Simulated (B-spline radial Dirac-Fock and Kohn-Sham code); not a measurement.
**Core and valence levels of Np⁴³⁺**

System: Np⁴³⁺ in the configuration [Kr] 4d10 4f4; nuclear rms radius 5.7436 fm (A = 237).

Model: multi-electron Dirac-Fock with separately optimised hole states, Breit and Lamb-shift corrections added in first order. Program: an atomic code on a B-spline grid. The model has no electron correlation. Energies are counted from the vacuum level.

All terms are in eV, carry their sign (relaxation lowers the binding energy) and add up to the binding energy; ⟨r⟩ is the mean radius of the orbital in the initial state.

```
subshell  −ε (Koopmans)  relaxation    Gaunt  retardation  self-energy  vacuum polarisation  binding energy  ⟨r⟩ (bohr)
      1s       121371.0      -78.51  -552.38        53.49      -356.72                90.53        120527.4       0.013
      2s        24433.6      -36.91   -68.71         5.45       -58.76                14.39         24289.1       0.056
   2p1/2        23608.3      -42.66  -115.12        11.05        -5.49                 1.76         23457.8       0.045
   2p3/2        19564.1      -36.55   -73.15        17.43        -5.45                -0.41         19466.0       0.055
      3s         7608.0      -13.06   -14.54         1.19       -14.00                 3.42          7571.0       0.144
   3p1/2         7236.2      -14.37   -23.80         1.90        -1.70                 0.47          7198.7       0.135
   3p3/2         6281.0      -11.94   -14.94         3.67        -1.51                -0.12          6256.1       0.153
   3d3/2         5701.5      -14.77   -10.89         1.05         0.83                -0.14          5677.6       0.132
   3d5/2         5510.2      -13.91    -7.86         1.15         0.34                -0.13          5489.8       0.137
      4s         3172.8       -2.48    -4.34         0.42        -4.19                 1.02          3163.2       0.301
   4p1/2         3002.6       -2.65    -6.87         0.60        -0.49                 0.14          2993.3       0.298
   4p3/2         2717.2       -2.07    -4.23         1.13        -0.45                -0.04          2711.6       0.326
   4d3/2         2447.1       -2.35    -2.88         0.33         0.23                -0.04          2442.4       0.317
   4d5/2         2391.5       -2.13    -2.03         0.37         0.09                -0.04          2387.8       0.325
      4f         2068.7       -2.64    -0.53         0.10         0.18                -0.03          2065.8       0.302
```

For the deepest level, K (1s), the Breit terms make up -0.414 % of the binding energy, QED -0.221 % and orbital relaxation -0.065 %.

Spin-orbit splittings: 2p 3991.8 eV, 3p 942.5 eV, 3d 187.8 eV, 4p 281.8 eV, 4d 54.62 eV.

Going to the tabulated ground configuration of the next ion removes an electron from N6,7 (4f), computed at 2065.8 eV. NIST lists 2070 ± 100 eV as the ionisation energy of this species (theoretical), +4.20 eV from the computed value, within the stated uncertainty.
